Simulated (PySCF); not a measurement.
## Structure from NMR data

The spectra below were simulated for a compound C6H9OP.

1H NMR (600 MHz, computed): δ 8.09 (m, 1H), 7.16 (m, 1H), 3.45 (m, 1H), 1.41 (d, 6H).

13C{1H} NMR (computed): δ 215.4, 152.9, 131.1, 38.3, 25.4 (2C).

PySCF 2.14 calculation with shielding tensors at PBE0/pcSseg-1 (GIAO) and GFN2-xTB structure; rapidly exchanging positions averaged, a single conformation, non-relativistic Hamiltonian, in vacuum.

δ = σ(ref) − σ, references computed at the same level: 1H (31.72 ppm), 13C (186.93 ppm) vs TMS.

Task: Which candidate is it?
A. CP(C)c1ccco1
B. CC(C)c1occp1
C. C=CP1C(C)=C1OC
D. COC1C=CPC=C1

Result: B. 

5 carbon signals for 6 carbons: some carbons are equivalent by symmetry or fast rotation. Carbon types of the structure: 1 × C, 3 × CH, 2 × CH3, which accounts for all hydrogens. δC 215.4: substituted aromatic carbon next to the ring oxygen. δC 152.9: aromatic CH next to the ring oxygen. δC 131.1: aromatic CH; the aromatic region. δC 38.3: sp3 CH on an aromatic ring; saturated and bonded to C and H only. δH 7.16: hydrogen on an aromatic CH; ring-current deshielding.

The others: COC1C=CPC=C1 would give 4 carbon signals, not 5; C=CP1C(C)=C1OC would give 6 carbon signals, not 5; CP(C)c1ccco1 has carbons computed at 166.5, 149.3, 118.0, 117.6, 16.4.

Splittings by 31P in the carbon and heteronuclear signals aren't shown, as no couplings were computed. Shifts are as computed. Against solution values, carbons near 30 ppm lie about +3 ppm off and those near 130 ppm about +5 ppm. Of 1211 compounds with measured shifts, 218 miss one by over three times the rms of a fit or turn the order of signals round; such compounds aren't used in these exercises. Multiplicities follow the n + 1 count of equivalent neighbours, as no J values were calculated; m marks all less simple cases, F and P coupling included.

Time and hardware: 4 timed runs behind this (PBE0/pcSseg-1 NMR shielding; inputs of 17 atoms) took 25 s to 2.2 min of wall time each, on one thread of Arm Neoverse N1 or Arm Neoverse V2 (where recorded). Some hosts were shared with other jobs, which can slow a run.
